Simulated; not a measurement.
Born–Oppenheimer molecular dynamics of H7N3Si (11 atoms, charge 0, multiplicity 1). It starts from a relaxed structure.

Computed with an electronic-structure code, RKS PBE-D4/6-31G.

```json
{
 "ensemble": "NVT, Nosé–Hoover chain",
 "time step": "0.5 fs",
 "steps asked": "150",
 "set temperature": "300 K",
 "thermostat": "time constant 50 fs, chain length 5",
 "temperature schedule": "37 steps to 300 K, then 113 steps to 10 K",
 "seed": "794067"
}
```

Frames 2.5 fs apart, positions in Å.

Velocities at 15 fs (Å/ps):

```
Si 0.53 2.72 -0.06
H 24.62 13.47 8.25
N 2.37 -3.50 2.72
H 11.89 -7.35 -6.39
H -5.56 4.93 1.84
N -2.94 -0.27 -0.51
H -9.47 -5.38 10.29
H 1.40 -0.22 -2.33
N -1.92 -2.50 -2.54
H 2.92 7.28 -2.57
H -6.13 -1.54 -2.93
```

```xyz
11
Properties=species:S:1:pos:R:3 time_fs=15 energy_less_start_eV=0.228 T=109
Si 0.029 -0.057 -0.063
H 0.047 -0.436 1.406
N 1.724 0.098 -0.490
H 2.374 -0.506 0.027
H 2.115 0.453 -1.356
N -0.809 1.377 -0.697
H -1.815 1.385 -0.450
H -0.284 2.249 -0.714
N -0.997 -1.335 -0.635
H -1.025 -2.195 -0.115
H -1.307 -1.307 -1.609
11
Properties=species:S:1:pos:R:3 time_fs=17.5 energy_less_start_eV=0.186 T=147
Si 0.031 -0.050 -0.063
H 0.114 -0.398 1.430
N 1.731 0.088 -0.483
H 2.399 -0.512 0.007
H 2.097 0.467 -1.354
N -0.817 1.376 -0.697
H -1.815 1.387 -0.440
H -0.296 2.255 -0.721
N -1.002 -1.340 -0.643
H -1.028 -2.199 -0.122
H -1.326 -1.324 -1.607
11
Properties=species:S:1:pos:R:3 time_fs=20 energy_less_start_eV=0.157 T=175
Si 0.032 -0.043 -0.062
H 0.181 -0.353 1.448
N 1.740 0.079 -0.476
H 2.421 -0.502 -0.014
H 2.072 0.480 -1.353
N -0.823 1.373 -0.694
H -1.793 1.416 -0.455
H -0.338 2.267 -0.730
N -1.007 -1.344 -0.652
H -1.047 -2.234 -0.135
H -1.355 -1.361 -1.600
11
Properties=species:S:1:pos:R:3 time_fs=22.5 energy_less_start_eV=0.173 T=164
Si 0.033 -0.037 -0.059
H 0.235 -0.305 1.450
N 1.750 0.071 -0.473
H 2.455 -0.497 -0.018
H 2.046 0.490 -1.350
N -0.825 1.371 -0.690
H -1.813 1.457 -0.479
H -0.389 2.286 -0.744
N -1.011 -1.350 -0.659
H -1.074 -2.250 -0.169
H -1.392 -1.403 -1.604
11
Properties=species:S:1:pos:R:3 time_fs=25 energy_less_start_eV=0.261 T=92
Si 0.034 -0.033 -0.056
H 0.265 -0.261 1.437
N 1.758 0.065 -0.472
H 2.489 -0.489 -0.012
H 2.030 0.496 -1.352
N -0.826 1.371 -0.685
H -1.849 1.483 -0.516
H -0.427 2.309 -0.763
N -1.014 -1.358 -0.664
H -1.099 -2.248 -0.204
H -1.424 -1.428 -1.603
11
Properties=species:S:1:pos:R:3 time_fs=27.5 energy_less_start_eV=0.257 T=98
Si 0.035 -0.031 -0.052
H 0.265 -0.228 1.425
N 1.765 0.060 -0.474
H 2.501 -0.462 -0.008
H 2.030 0.493 -1.360
N -0.830 1.375 -0.679
H -1.843 1.473 -0.569
H -0.441 2.317 -0.785
N -1.018 -1.366 -0.670
H -1.115 -2.265 -0.208
H -1.441 -1.420 -1.591
11
Properties=species:S:1:pos:R:3 time_fs=30 energy_less_start_eV=0.208 T=144
Si 0.036 -0.031 -0.049
H 0.236 -0.211 1.428
N 1.770 0.058 -0.479
H 2.505 -0.430 0.004
H 2.045 0.479 -1.365
N -0.834 1.384 -0.672
H -1.830 1.428 -0.629
H -0.430 2.304 -0.807
N -1.021 -1.373 -0.674
H -1.120 -2.280 -0.190
H -1.451 -1.381 -1.591
11
Properties=species:S:1:pos:R:3 time_fs=32.5 energy_less_start_eV=0.145 T=203
Si 0.037 -0.033 -0.047
H 0.184 -0.212 1.452
N 1.772 0.059 -0.488
H 2.516 -0.405 0.035
H 2.071 0.455 -1.373
N -0.835 1.394 -0.665
H -1.858 1.363 -0.694
H -0.399 2.291 -0.827
N -1.022 -1.380 -0.674
H -1.114 -2.263 -0.179
H -1.457 -1.326 -1.602
11
Properties=species:S:1:pos:R:3 time_fs=35 energy_less_start_eV=0.177 T=183
Si 0.037 -0.036 -0.046
H 0.117 -0.228 1.479
N 1.771 0.061 -0.498
H 2.510 -0.371 0.069
H 2.102 0.426 -1.389
N -0.836 1.402 -0.657
H -1.867 1.304 -0.763
H -0.368 2.288 -0.847
N -1.021 -1.383 -0.673
H -1.111 -2.244 -0.173
H -1.452 -1.275 -1.594
11
Properties=species:S:1:pos:R:3 time_fs=37.5 energy_less_start_eV=0.174 T=191
Si 0.037 -0.040 -0.045
H 0.049 -0.254 1.489
N 1.769 0.064 -0.507
H 2.482 -0.325 0.098
H 2.129 0.391 -1.405
N -0.836 1.407 -0.649
H -1.820 1.272 -0.834
H -0.361 2.281 -0.865
N -1.017 -1.379 -0.670
H -1.119 -2.259 -0.166
H -1.443 -1.246 -1.571
11
Properties=species:S:1:pos:R:3 time_fs=40 energy_less_start_eV=0.168 T=203
Si 0.036 -0.045 -0.044
H -0.009 -0.285 1.473
N 1.764 0.068 -0.516
H 2.455 -0.279 0.136
H 2.142 0.350 -1.415
N -0.832 1.408 -0.640
H -1.782 1.267 -0.914
H -0.377 2.271 -0.881
N -1.008 -1.370 -0.664
H -1.135 -2.268 -0.179
H -1.449 -1.242 -1.569
11
Properties=species:S:1:pos:R:3 time_fs=42.5 energy_less_start_eV=0.180 T=199
Si 0.034 -0.050 -0.044
H -0.044 -0.316 1.441
N 1.757 0.072 -0.524
H 2.441 -0.234 0.178
H 2.143 0.307 -1.429
N -0.824 1.404 -0.630
H -1.781 1.279 -1.004
H -0.393 2.279 -0.899
N -0.999 -1.360 -0.656
H -1.153 -2.252 -0.213
H -1.460 -1.263 -1.573
```

Of the whole run (75 fs, mean temperature of the second half 190 K): The conserved energy stayed within 0.1 meV per atom of its start (net change 0.042 meV per atom), so the integration is sound. The schedule's set-point averaged 106 K over the second half and the system 190 K, so it lags behind the ramp. A run of 0.075 ps of so small a system gives no equilibrium averages. Limits of this set-up: no polarisation functions.

The run took 2.7 min on 1 thread of AMD EPYC 9R45 96-Core Processor (Zen 5), on a shared host, peak memory 0.13 GiB.
